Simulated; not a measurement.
Isomers of CH5NSiTe, relaxed with PBE0-D4/def2-TZVP; electronic energies, one conformer each and not always the lowest. Functionals use def2-TZVPP; CBS adds triple-zeta CCSD(T) − MP2 to the MP2 limit of def2-TZVPP and def2-QZVPP.

Elements past krypton have def2 core potentials. Outer-core shells of Te are correlated without core-valence functions. Spin–orbit coupling is left out.

Question: Order them by energy at frozen-core CCSD(T)/CBS, lowest first. (Best estimate.)
A. `C1N[SiH2][Te]1`
B. `N=C([SiH3])[TeH]`
C. `C=N[SiH2][TeH]`

Answer: A (0.0 kcal/mol), C (6.0 kcal/mol), B (36.8 kcal/mol).

Question: How do ωB97M-V, HF/CBS(def2), PBE-D4, B3LYP place them (kcal/mol, against `C1N[SiH2][Te]1`)? (Estimate.)

Answer: The calculation gave: 
| isomer | ωB97M-V | HF/CBS(def2) | PBE-D4 | B3LYP |
| --- | --- | --- | --- | --- |
| `N=C([SiH3])[TeH]` | 36.4 | 35.0 | 33.2 | 31.7 |
| `C=N[SiH2][TeH]` | 5.0 | -1.0 | 4.9 | 1.3 |

B3LYP here is the variant with VWN-RPA as its local correlation; programs differ in this.

Wall times of runs on species here (9 atoms): PBE-D4/def2-TZVPP single point (3 runs), 1.8 to 3.6 s each; CCSD(T)/def2-TZVPP single point (3 runs), 86 s to 2.1 min each. They ran on 4 threads of various Arm Neoverse and Intel Xeon processors. The hosts were shared, and the program was a development build.
